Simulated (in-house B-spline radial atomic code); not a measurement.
Stripping thorium of all its electrons. The total binding energy is the sum of the 90 successive ionisation energies. Configuration: [Rn] (6d3/2)2 7s2. Computed with a B-spline radial code for spherical atoms: Dirac-Hartree-Fock, average of the jj configuration, Fermi nucleus of rms radius 5.7848 fm.

Dirac-Coulomb total energy: -26510.5051 hartree. First-order corrections (hartree): Breit 33.79, self-energy 30.83, vacuum polarisation -7.047, recoil 0.0361.

Q: What total binding energy follows, and how does it compare with the sum of NIST's ionisation energies?

A: 719820 eV from the corrected total, against 719896 ± 690 eV from NIST's table (measured, semi-empirical and theoretical entries, uncertainties added in quadrature). The difference, +76 eV, is within about twice the table's uncertainty, so it can't show the correlation energy.

Q: What share of the binding belongs to the last two electrons?

A: 34 % by NIST's values (248341.3 eV).

Time and hardware: the run behind this took 1.6 s (wall time) on one thread (processor not recorded).
